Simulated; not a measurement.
CH$_{7}$AlBNO at its PBE0-D4/def2-TZVP geometry, where that method's forces vanish. Charge 0, multiplicity 1. The bonds changed during the relaxation, so this is another structure than the one it started from.

```xyz
12

B    -1.8807    0.0987    1.3111
Al   -0.0236   -0.1451    0.3064
N     0.7067   -1.7693    0.1584
C     1.0295    1.2930   -0.4748
O    -0.0591    0.8654   -1.4382
H    -2.9003   -0.4119    0.9311
H    -2.0085    0.7450    2.3156
H     1.6864   -1.9582    0.0225
H     0.2125   -2.6322    0.3165
H     2.0047    1.0944   -0.9195
H     0.9069    2.3608   -0.3089
H     0.3254    0.4594   -2.2202
```

What forces (eV/Å) does B3LYP-D4/def2-TZVPP give on these atoms in the Gaussian-basis code of the program? (Estimate.)

Computed: 
```
B1  -0.079  0.007  0.051
Al2 -0.109  0.006  0.108
N3   0.003 -0.007  0.007
C4   0.330  0.207  0.231
O5  -0.212 -0.103 -0.284
H6   0.106  0.052  0.040
H7   0.010 -0.066 -0.106
H8   0.009 -0.035 -0.004
H9   0.019 -0.027 -0.002
H10 -0.064  0.027  0.023
H11  0.023 -0.068 -0.009
H12 -0.035  0.006 -0.056
```

B3LYP here is the variant with VWN-RPA as its local correlation; programs differ in this.

Wall-clock times of runs on this molecule (12 atoms): PBE0-D4/def2-TZVPP single point, 2.8 s; B3LYP-D4/def2-TZVPP single point, 4.6 s; PBE0-D4/def2-TZVP relaxation, 3.4 min. They ran on 4 threads of Arm Neoverse V1. The hosts were shared, and the program was a development build.
